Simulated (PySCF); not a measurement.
PySCF input:

```python
from pyscf import gto, scf, mp, cc as ccmod

mol = gto.M(
    atom='''
    O    -0.00000000   -0.00000000   -1.51012766
    Si    0.00000000    0.00000000    0.00000000
    O     0.00000000    0.00000000    1.51012766
    ''',
    basis='cc-pvdz',
    charge=0,
    spin=0,
    verbose=4,
)

mf = scf.RHF(mol)
mf.conv_tol = 1e-10
mf.max_cycle = 100
mf.kernel()
mp2 = mp.MP2(mf, frozen=7).run()
cc = ccmod.CCSD(mf, frozen=7)
cc.max_cycle = 100
cc.kernel()
et = cc.ccsd_t()
print(f'E(CCSD(T)) = {cc.e_tot + et:.9f}')
```

Task: Which total energy does the run end on?

Result: -439.11335 Eh (CCSD(T)/cc-pVDZ).
